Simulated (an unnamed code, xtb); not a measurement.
Ranking isomers of C3H9AlF2O

6 gas-phase structures of C3H9AlF2O, from a drawn sample of its isomers (lower ones may exist). Each was relaxed with GFN2-xTB; where two conformers were screened, the lower at r2SCAN-D4/def2-SVP is listed:

A. `FCC[O+]([AlH3-])CF`, a singlet
B. `C[C@H](F)[O+]([AlH3-])CF`, a singlet
C. `C[O+](CF)[AlH2-][CH2]F`, a singlet
D. `C[O+]([AlH3-])[C@H](F)CF`, a singlet
E. `C[O+](C)[AlH2-][CH](F)F`, a singlet
F. `C[O+]([AlH3-])CC(F)F`, a singlet

Question: Make a reasoned guess at their ranking by r2SCAN-D4/def2-SVP single-point energy.

Answer: Calculated order at r2SCAN-D4/def2-SVP: B (0.0), F (5.8), A (9.9), D (11.8), E (12.4), C (13.0) kcal/mol. Less than 1 kcal/mol parts D and E; E and C, so the order within those pairs means little.

Energies above the lowest of each column, in kcal/mol; the last columns are at B3LYP-D3(BJ)/def2-SVP geometries (a dash: not run or not comparable):

| structure | GFN2-xTB | HF/STO-3G | r2SCAN-D4/def2-SVP | B3LYP-D3(BJ)/def2-SVP | CCSD(T)/def2-SVP + ΔMP2/def2-TZVPP |
| --- | --- | --- | --- | --- | --- |
| B | 0.0 | 3.6 | 0.0 | 0.0 | 0.0 |
| F | 6.3 | 8.3 | 5.8 | 4.2 | 5.3 |
| A | 4.9 | 11.6 | 9.9 | 7.4 | 7.6 |
| D | 7.3 | 13.5 | 11.8 | 10.0 | – |
| E | 15.9 | 4.5 | 12.4 | 1.8 | 2.0 |
| C | 21.7 | 0.0 | 13.0 | 7.4 | 6.8 |

CCSD(T)/def2-SVP + ΔMP2/def2-TZVPP puts B lowest of those it was run on; HF/STO-3G picks C. CCSD(T)/def2-SVP + ΔMP2/def2-TZVPP orders those it was run on as B (0.0), E (2.0), F (5.3), C (6.8), A (7.6) kcal/mol. Less than 1 kcal/mol parts C and A, so the order within that pair means little. Flexible structures stand in one conformer each, not always the lowest. Frequencies (GFN2-xTB) were run for A, B, C, E, F alone. The ΔMP2 step shifts differences by up to 3.0 kcal/mol, which makes them less sure. ΔMP2 is the change of the MP2 energy from the smaller to the larger basis.

Over these structures GFN2-xTB departs from r2SCAN-D4/def2-SVP by 3.7 kcal/mol on average once a common shift is removed. The r2SCAN-D4/def2-SVP energy: about 2.1 s on a shared host (unnamed code, xtb 6.7.1).

Hardware used for the timed runs behind this: 4 threads of Arm Neoverse V1. The machines were shared with other jobs. The unnamed code was a development build.
